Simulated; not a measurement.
`CC[NH][GeH3]` + H₂ → `C[NH][GeH3]` + CH₄ at 298.15 K and 1 bar (hydrogenolysis of a C–C bond).

Calculated with an electronic-structure code (gas phase, PBE0-D4/def2-TZVP geometries, no zero-point term in ΔE). CCSD(T)/CBS is the MP2 limit (def2-TZVPP, def2-QZVPP) plus CCSD(T) − MP2 in def2-TZVPP, frozen cores. This one scheme is used for every species. For Ge outer-core shells are correlated without core-valence functions, which leaves a few kJ/mol of doubt a bond. Scalar relativity is left out up to krypton. One conformer a species, not always the lowest.

```csv
species,CCSD(T)/CBS energy (Eh),H − E (kJ/mol),S (J/(mol·K))
`CC[NH][GeH3]`,-2212.32878,298.1,341.1
H₂,-1.17544,35.1,130.4
`C[NH][GeH3]`,-2173.06430,220.1,309.9
CH₄,-40.46206,127.4,186.2
```

H − E and S are ideal-gas, rigid-rotor, harmonic terms from PBE0-D4/def2-TZVP, for one conformer and one mirror image of each species. For small species the MP2-based limit differs from directly extrapolated CCSD(T) by up to some mEh (0.8 for H₂); such offsets cancel only in part. 1 Eh = 2625.50 kJ/mol, R = 8.31446 J/(mol·K).

Task: By hand: ΔE, ΔH, ΔS and ΔG.

Result: ΔE = (-2173.06430) + (-40.46206) − (-2212.32878) − (-1.17544) = -0.02214 Eh = -58.1 kJ/mol. Δ(H − E) = 220.1 + 127.4 − 298.1 − 35.1 = 14.3, so ΔH = -43.8 kJ/mol. ΔS = 309.9 + 186.2 − 341.1 − 130.4 = 24.6 J/(mol·K). ΔG = -43.8 − 298.15 × (24.6)/1000 = -51.1 kJ/mol.

Task: By hand: the equilibrium constant, and the temperature at which ΔG would vanish if ΔH and ΔS stayed fixed.

Result: log₁₀ K = −ΔG/(RT ln 10) = 9.0. ΔH and −TΔS have one sign here, so there is no such temperature.

ΔH outweighs TΔS. A doubt of 5 kJ/mol in ΔE shifts log₁₀ K by 0.9 here. Other conformers and mirror images would add mixing entropy, several J/(mol·K) or more a flexible species. These are equilibria of isolated gas molecules and say nothing of rates. Largest T1 diagnostic: 0.011 (customary marks: 0.02 for closed shells, 0.045 for open ones).

Wall-clock times of runs on species here (2 to 13 atoms): PBE0-D4/def2-TZVPP single point (4 runs), 0.05 to 4.8 s each on 2 threads; CCSD(T)/def2-TZVPP single point (4 runs), 0.1 s to 2.7 min each on 2 threads, plus one NVIDIA H100 GPU for one of the runs; PBE0-D4/def2-TZVP relaxation (4 runs), 0.15 to 31 s each on 2 threads, plus one NVIDIA H100 GPU for one of the runs; PBE0-D4/def2-TZVP vibrational analysis (4 runs), 0.15 s to 2.8 min each on 2 threads, plus one NVIDIA H100 GPU for one of the runs. The processor was AMD EPYC 7R13 (where recorded). Some hosts and some GPUs were shared, and the program was a development build.
